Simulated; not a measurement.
## Relative energy of two structures of C2LiOS+

Structure X is a triplet given by its coordinates and structure Y is a triplet given by its coordinates. Both are isolated ions in the gas phase, relaxed with PBE0-D3(BJ)/def2-SVP.

X (Å):

```
atom   x (Å)   y (Å)    z (Å)
   C  0.0000  0.0000  -1.2861
   C  0.0000  0.0000  -0.0113
  Li  0.0000  0.0000   2.9674
   O  0.0000  0.0000   1.1876
   S  0.0000  0.0000  -2.8575
```

Close contacts (Å): C1–C2 1.27, C1–S5 1.57, C2–O4 1.20, Li3–O4 1.78.

Y (Å):

```tsv
atom	x (Å)	y (Å)	z (Å)
C	-2.5277	-0.1058	-1.9994
C	-2.3932	-0.7980	-3.1079
Li	-3.1893	-0.9166	0.0528
O	-2.3043	-1.4878	-4.0276
S	-2.4837	1.2252	-1.1057
```

Close contacts (Å): C1–C2 1.31, C1–Li3 2.30, C1–S5 1.60, C2–O4 1.15, Li3–S5 2.54.

**Question.** Which of the two would you expect CCSD(T)/def2-TZVPP electronic energies to favour?

**Answer.** Structure X; the calculation gives E(Y) − E(X) = +0.649 eV.

The same difference at several levels:

```csv
level,geometry,E(Y) − E(X) (eV),departure from the last row (eV),"job, with rough time for the two"
PBE0-D3(BJ)/def2-SVP,PBE0-D3(BJ)/def2-SVP,+0.779,+0.130,"optimisation, 81 s"
HF/def2-TZVPP,PBE0-D3(BJ)/def2-SVP,+0.865,+0.216,part of the CCSD(T) run
MP2/def2-TZVPP,PBE0-D3(BJ)/def2-SVP,+0.550,−0.099,part of the CCSD(T) run
CCSD(T)/def2-TZVPP,PBE0-D3(BJ)/def2-SVP,+0.649,,"single point, 11 min"
```

The levels shown agree on the order. The largest departure from CCSD(T)/def2-TZVPP is that of HF/def2-TZVPP, 0.216 eV. Levels run at GFN2-xTB geometries aren't shown. The triplet state of X needn't be its ground state. The triplet state of Y needn't be its ground state.

With harmonic frequencies from PBE0-D3(BJ)/def2-SVP (ideal gas, rigid rotor, one conformer each, 298.15 K, 1 atm): on the last row, ΔE + ΔZPE = +0.627, ΔH = +0.629, ΔG = +0.552 eV.

Open shells are spin-unrestricted. The correlated steps freeze 8 core orbitals; the last core shell of Li is correlated, in a basis made for valence electrons. Codes used: unnamed code; the last row on 1 thread of Arm Neoverse V1 on a shared host.

Time and hardware: 8 timed runs behind this (inputs of 5 atoms) needed 3.3 s to 10 min of wall time each (median 50 s), on one thread of Arm Neoverse V1. Launch command: `dft run input.yaml --threads 1 --pin off --max-ram 2610MiB --events-out events.jsonl --progress --plain --runs-dir runs`. The machines were shared, and the program was a development build.
